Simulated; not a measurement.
Q: Coulomb parameter of the 6d shell of the hassium ion Hs3+ in the model configuration [Rn] 5f14 6d2 7s1 7p2, as a second difference U = [E(n + 0.25) + E(n - 0.25) - 2 E(n)] / (0.25)^2 with all orbitals relaxed. "Bare": the charge of the atom changes with n. "Screened": the 7p shell takes up the change at fixed total charge, which measures U(6d,6d) + U(7p,7p) - 2 U(6d,7p). All-electron calculation, Dirac Kohn-Sham, PBE, spin-unpolarised, spherical densities, point nucleus; open shells are shared between the two j in proportion to 2j + 1. Program: a radial shooting solver on a logarithmic mesh with Libxc functionals. Estimate both.

A: U(bare) = 11.578 eV, U(screened by 7p) = 1.397 eV, against the Slater integral F0(6d,6d) = 13.831 eV with frozen orbitals.

Cost: 5 timed runs behind this took 0.25 s of wall time each, on one thread (processor not recorded).
